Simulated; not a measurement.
Values are calculated unless marked as measured or tabulated.
The einsteinium ion Es48+, 51 electrons, occupied as [Kr] 4d10 4f5. Level of theory: scalar-relativistic Kohn-Sham, SCAN, spin-polarised, spherical densities, finite nucleus; open shells are filled with parallel spins first (spin-orbit coupling, left out, can overturn this in heavy ions); meta-GGA in the generalised Kohn-Sham scheme; Fermi nuclear charge, rms radius 5.85 fm (estimated from 0.836 A^(1/3) + 0.57 fm) (a radial shooting solver on a logarithmic mesh with Libxc functionals).

Unscreened Slater integrals over Kohn-Sham orbitals (eV). They are taken over the spin-up orbitals.

integral    value
F0(4f,4f)  90.067
F2(4f,4f)  48.343
F4(4f,4f)  31.718
F6(4f,4f)  23.264
F0(4f,4d)  85.440
F2(4f,4d)  42.534
F4(4f,4d)  27.609
G1(4f,4d)  42.927
G3(4f,4d)  29.869
G5(4f,4d)  22.025
F0(4f,4p)  85.759
F2(4f,4p)  43.271
G2(4f,4p)  34.017
G4(4f,4p)  25.078
F0(4f,4s)  89.068
G3(4f,4s)  31.924
F0(4d,4d)  82.947
F2(4d,4d)  42.233
F4(4d,4d)  28.746
F0(4d,4p)  83.131
F2(4d,4p)  42.536
G1(4d,4p)  53.073
G3(4d,4p)  33.939
F0(4d,4s)  85.840
G2(4d,4s)  42.703
F0(4p,4p)  83.548
F2(4p,4p)  43.425
F0(4p,4s)  86.227
G1(4p,4s)  57.308
F0(4s,4s)  89.330

Derived for the open shells (J is the average intra-shell exchange parameter used in DFT+U). 4f: F4/F2 = 0.656, F6/F2 = 0.481, J = (286 F2 + 195 F4 + 250 F6)/6435 = 4.014 eV.

The run behind this took 0.26 s on one thread (processor not recorded).
